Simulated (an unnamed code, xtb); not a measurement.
# C4H7Al: which of two structures lies lower

Structure I: a singlet given by its coordinates. Structure II: `C1=[CH][AlH][CH2]C1`, a singlet. Both are isolated molecules in the gas phase, relaxed with PBE-D3(BJ)/def2-SVP; the shapes shown needn't be the lowest conformers.

I (Å):

```xyz
12

C     1.1703    0.7280    2.0013
C    -0.0934    1.0524    2.4956
C    -1.2000    0.0706    2.3825
C     1.3931   -0.5953    1.3682
Al   -0.3539    0.0064    0.5474
H     1.9352    1.5187    1.9231
H    -0.3005    2.0928    2.7976
H    -2.2045    0.4747    2.5898
H    -1.0428   -0.9061    2.8804
H    -0.6421    0.8741   -0.7588
H     2.3400   -0.6923    0.8121
H     1.2004   -1.4822    2.0029
```

Close contacts (Å): C1–C2 1.40, C1–C4 1.48, C1–Al5 2.23, C2–C3 1.48, C2–Al5 2.23, C3–Al5 2.02, C4–Al5 2.02, C1–H6 1.10, C2–H7 1.10, C3–H8 1.10, C3–H9 1.11, C4–H11 1.10, C4–H12 1.11, Al5–H10 1.59.

II (Å):

```xyz
12

C    -0.1873    1.2161    1.1547
C    -1.0876    2.1729    0.7913
C    -2.0473   -0.5524    1.0200
C    -0.5559   -0.2480    1.3112
Al   -2.7694    1.2329    0.5612
H     0.8760    1.4625    1.3575
H    -0.7425    3.2154    0.6988
H    -4.2400    1.7154    0.1454
H    -2.5511   -1.0125    1.8965
H    -2.1628   -1.2917    0.1991
H     0.1170   -0.8435    0.6519
H    -0.2693   -0.5658    2.3402
```

Energies in hartree; the thermal terms are from PBE-D3(BJ)/def2-SVP harmonic frequencies (ideal gas, rigid rotor, one conformer each, 298.15 K, 1 atm) and include the zero-point energy:

|  | I | II |
| --- | --- | --- |
| E, CCSD(T)/def2-SVP | −397.922227 | −397.926221 |
| E, MP2/def2-SVP | −397.848675 | −397.849267 |
| E, MP2/def2-TZVPP | −398.235074 | −398.234221 |
| zero-point energy | 0.090828 | 0.090522 |
| H(298 K) − E | 0.097433 | 0.097450 |
| G(298 K) − E | 0.062597 | 0.061218 |

Task: Correct the CCSD(T) difference for the basis set by the MP2 change, then work out ΔE, ΔE₀, ΔH and ΔG for I → II in kJ/mol (1 Eh = 2625.50 kJ/mol) and the equilibrium ratio [II]/[I].

Result: 1. Differences II − I: CCSD(T) −0.003994, MP2 in the small set −0.000592, MP2 in the large set +0.000853 Eh.
2. ΔE = −0.003994 + (+0.000853 − (−0.000592)) = −0.002549 Eh = −6.69 kJ/mol.
3. ΔE₀ = ΔE + ΔZPE = −0.002549 + (−0.000306) Eh = −7.50 kJ/mol.
4. ΔH = ΔE + (+0.000017) Eh = −6.65 kJ/mol.
5. ΔG = ΔE + (−0.001379) Eh = −10.31 kJ/mol, so ΔS = (ΔH − ΔG)/T = +12.3 J/(mol K).
6. kT = 0.9442 mEh, so K = [II]/[I] = exp(−ΔG/kT) = exp(+4.16) ≈ 64.

Structure II is favoured at this temperature. An error of 4 kJ/mol in ΔG would change K by a factor of 5. PBE-D3(BJ)/def2-SVP gave ΔE the other sign. Mirror images and further conformers aren't counted.

Other levels gave ΔE = +6.8 (PBE-D3(BJ)/def2-SVP); −42.0 (HF/def2-SVP); −1.6 (MP2/def2-SVP); −10.5 (CCSD(T)/def2-SVP) kJ/mol. The correlated steps freeze 9 core orbitals. Programs: unnamed code.

Hardware: 14 runs behind this (inputs of 12 atoms), on 2 threads of Arm Neoverse V2. The unnamed code was a development build.
